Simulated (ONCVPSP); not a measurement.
copper: ONCV pseudisation with PBE, scalar-relativistic reference atom.

ONCVPSP 4.0.1 input, shortened (lines: element, Z, core and valence counts, functional; n l f; lmax; l rc ep ncon nbas qcut; lloc lpopt rc5 dvloc0; l nproj debl; icmod fcfact rcfact), PBE, scalar-relativistic:

```
  Cu 29.00    4    3        4      upf
    1    0    2.00
    2    0    2.00
    2    1    6.00
    3    0    2.00
    3    1    6.00
    3    2   10.00
    4    0    1.00
    2
    0    2.15    0.00    4    8    3.20
    1    0.90    0.00    4    7   13.70
    2    0.85    0.00    5    9   16.00
    4    4    0.80    0.00
    0    2    1.80
    1    1    2.60
    2    2    1.60
    0    0.00    0.00
```

All-electron outer shells of the reference configuration (PBE, scalar-relativistic, ld1.x):

```
shell  level (eV)  outermost node (bohr)  outermost maximum (bohr)
   3s     -114.70                   0.29                      0.61
   3p      -72.14                   0.26                      0.62
   3d       -5.04                      –                      0.60
   4s       -4.61                   0.89                      2.27
```

Does the generator finish with these settings?

Yes, a potential is produced and its reference levels are reproduced.

Estimate the cutoffs (Ha) at which the residual kinetic energy of the hardest occupied pseudo-wave falls to 1 and 0.1 mHa per electron.

119 Ha and 308 Ha.

What does a ghost test show?

Ghosts flagged at negative energy: s at -53.1 eV; no localised positive-energy state flagged. A true bound ghost makes a file unfit for plane-wave use.

Which valence shell sets the plane-wave cutoff?

3d: 119 Ha for 1 mHa per electron, against 43 Ha for 3p.

Its largest configuration-test error is +13 meV (3p6 3d9 4s0). 1 of 4 tests not solved or not reliable.

Time and hardware: the ONCVPSP run behind this took 2.6 s of wall time on one thread (processor not recorded).
